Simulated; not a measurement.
Reactions of CH$_{6}$BNSi, SMILES `[SiH3]C1BN1`.

Isolated molecules relaxed with PBE0-D4/def2-TZVP; ΔE leaves out vibrations. CCSD(T)/CBS is the MP2 limit (def2-TZVPP, def2-QZVPP) plus CCSD(T) − MP2 in def2-TZVPP, frozen cores. This one scheme is used for every species. Double bonds are as drawn, so ΔE can hold a change between cis and trans. Functionals use def2-TZVPP. B3LYP here is the variant with VWN-RPA as its local correlation; programs differ in this. Elements past krypton have def2 core potentials. For Hf, Sc outer-core shells are correlated without core-valence functions, which leaves a few kJ/mol of doubt a bond. Scalar relativity is left out up to krypton. One conformer a species, not always the lowest.

```tsv
reaction	B3LYP-D4 (kcal/mol)
`[SiH3]C1BN1` → `CB1N[SiH2]1`	-33.4
`[SiH3]C1BN1` + `C=C[SiH](F)F` → `F[SiH](F)/C=C\[SiH3]` + `B1CN1`	0.8
`[SiH3]C1BN1` + `O/C=C/[SiH2]O` → `O[SiH2]/C=C/[SiH3]` + `OC1BN1`	3.2
`[SiH3]C1BN1` + `[NH2][Sc]([OH])[O][SiH3]` → `[NH2][Sc]([O][SiH3])[O][SiH3]` + `B1CN1`	-28.0
`[SiH3]C1BN1` + `C=C[Si](O)(O)O` → `C=C[Si](O)(O)O[SiH3]` + `B1CN1`	-26.5
`[SiH3]C1BN1` + `N[SiH](N)Cl` → `N[Si](N)([SiH3])Cl` + `B1CN1`	-0.7
`[SiH3]C1BN1` + `[OH][Al]([OH])[O][SiH3]` → `[OH][Al]([O][SiH3])[O][SiH3]` + `B1CN1`	-27.4
`[SiH3]C1BN1` + `[OH][Hf]([Cl])([Cl])[Cl]` → `[SiH3][O][Hf]([Cl])([Cl])[Cl]` + `B1CN1`	-28.1
```

Problem. Give the CCSD(T)/CBS values in the same order. (Estimate.)

Solution. The program gave: -34.3, 1.5, 2.6, -28.1, -25.8, 0.4, -26.8, -27.8 kcal/mol.

Largest T1 diagnostic: 0.015, for `[NH2][Sc]([OH])[O][SiH3]`.

Wall times of runs on species here (6 to 15 atoms): PBE0-D4/def2-TZVPP single point (18 runs), 1.1 to 6.5 s each on 2 to 8 threads, plus one NVIDIA H100 GPU for 5 of the runs; CCSD(T)/def2-QZVPP single point (2 runs), 27 s to 8.6 min each on 2 threads, plus one NVIDIA H100 GPU for one of the runs. They ran on various AMD EPYC, Arm Neoverse and Intel Xeon processors (where recorded). Some hosts and some GPUs were shared with other jobs. The program was a development build.
